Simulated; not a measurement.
Correlation energies from several functionals, in hartree. Species: Zn2+ [Ar] 3d10; Hs2+ [Rn] 5f14 6d5 7s1. All-electron calculation, non-relativistic Kohn-Sham, PBE, spin-polarised, spherical densities, point nucleus. Program: a radial shooting solver on a logarithmic mesh with Libxc functionals. Every spin shell is full or empty, so the densities are truly spherical. Functionals are evaluated on that one density, not self-consistently.

| functional | Zn2+ | Hs2+ |
|---|---|---|
| PW92 | -2.5728 | -11.560 |
| VWN5 | -2.5852 | -11.605 |
| PZ | -2.5683 | -11.570 |
| Wigner | -1.5012 | -5.6358 |
| Chachiyo | -2.5341 | -11.443 |
| LYP | -1.3725 | -5.8891 |
| PW91 | -1.4766 | -7.4766 |
| SCAN | -1.3645 | -7.0475 |
| B95 | -1.6308 | -8.7544 |

Run times: of two timed runs behind this, the shorter took 0.25 s of wall time and the longer 0.54 s, on one thread (processor not recorded).
